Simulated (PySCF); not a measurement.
Species: C4H5ClOSi.
SMILES: `O=C1[SiH2]CC=C1Cl`

Computed, not measured: PySCF, PBE0-D3(BJ)/def2-SVP geometry optimisation, gas phase.

Masses are those of the commonest isotopes; rigid-rotor values at the optimised geometry. 

Q: Give the principal moments of inertia and the rotational constants in GHz.

A: Ia = 157.21, Ib = 368.55, Ic = 516.48 u·Å²; 505379 MHz·u·Å²/I gives 3215, 1371 and 978.5 MHz, that is A = 3.2147, B = 1.3713, C = 0.9785 GHz.

Q: What kind of rotor is it?

A: An asymmetric top. Ray's parameter κ = (2B − A − C)/(A − C) = -0.649; −1 is the prolate and +1 the oblate limit.

Q: What does the inertial defect say?

A: Not planar: Δ = Ic − Ia − Ib = -9.28 u·Å². For a rigid frame Δ = −2 Σ m c², so Σ m c² = 4.64 u·Å² lies off the ab plane: 4.59 from hydrogen and 0.05 from heavier atoms. The atom farthest from that plane is 1.29 Å away.

Q: Give the coordinates in the principal-axis frame, origin at the centre of mass.

A: The sense of each axis is arbitrary; atoms in the order of the calculation.
| atom | mass (u) | a (Å) | b (Å) | c (Å) |
| --- | --- | --- | --- | --- |
| O1 | 15.995 | 0.240 | -2.032 | -0.031 |
| C2 | 12.000 | -0.229 | -0.922 | -0.011 |
| Si3 | 27.977 | -2.077 | -0.332 | 0.026 |
| C4 | 12.000 | -1.607 | 1.506 | -0.034 |
| C5 | 12.000 | -0.103 | 1.507 | -0.008 |
| C6 | 12.000 | 0.572 | 0.339 | -0.003 |
| Cl7 | 34.969 | 2.285 | 0.217 | 0.012 |
| H8 | 1.008 | -2.753 | -0.727 | 1.294 |
| H9 | 1.008 | -2.861 | -0.806 | -1.150 |
| H10 | 1.008 | -2.009 | 2.084 | 0.815 |
| H11 | 1.008 | -1.974 | 2.012 | -0.943 |
| H12 | 1.008 | 0.445 | 2.455 | 0.001 |

Q: Where do the levels up to J = 3 lie, in cm⁻¹?

A: Above 0(0,0):
J = 1: 1(0,1) 0.0784, 1(1,1) 0.1399, 1(1,0) 0.1530
J = 2: 2(0,2) 0.2333, 2(1,2) 0.2835, 2(1,1) 0.3228, 2(2,1) 0.5073, 2(2,0) 0.5092
J = 3: 3(0,3) 0.4611, 3(1,3) 0.4979, 3(1,2) 0.5764, 3(2,2) 0.7424, 3(2,1) 0.7516, 3(3,1) 1.0838, 3(3,0) 1.0839
Those of J = 1 are B + C, A + C and A + B.

Q: Which lines would a microwave search look for?

A: The dipole components are |μa| = 2.48 D, |μb| = 3.34 D, |μc| = 0.01 D. The squared components, which scale the intensities, stand as 0.55 : 1.00 : 0.00 (a : b : c). Some of the stronger lines:

```tsv
type	branch	J(Ka,Kc)	MHz	lower level (cm⁻¹)
a	Q	1(1,0) ← 1(1,1)	393	0.140
a	Q	2(1,1) ← 2(1,2)	1178	0.284
b	Q	1(1,0) ← 1(0,1)	2236	0.078
a	R	1(0,1) ← 0(0,0)	2350	0.000
b	Q	2(1,1) ← 2(0,2)	2685	0.233
b	R	2(0,2) ← 1(1,1)	2800	0.140
b	R	1(1,1) ← 0(0,0)	4193	0.000
a	R	2(1,2) ← 1(1,1)	4307	0.140
a	R	2(0,2) ← 1(0,1)	4643	0.078
a	R	2(1,1) ← 1(1,0)	5092	0.153
b	Q	2(2,0) ← 2(1,1)	5587	0.323
b	R	2(1,2) ← 1(0,1)	6150	0.078
b	Q	2(2,1) ← 2(1,2)	6709	0.284
b	R	2(2,1) ← 1(1,0)	10623	0.153
b	R	2(2,0) ← 1(1,1)	11072	0.140
```

Not checked by PBE0-D3(BJ)/def2-SVP frequencies. These are rigid-rotor constants of the computed structure; measured ground-state constants (B0) also hold zero-point vibration. Quadrupole hyperfine structure (35Cl) is left out.

The PBE0-D3(BJ)/def2-SVP geometry optimisation behind this (12 atoms in its input) took 79 s of wall time on one thread of Arm Neoverse N1, with a peak memory of 0.52 GiB. The host was shared with other jobs, which can slow a run.
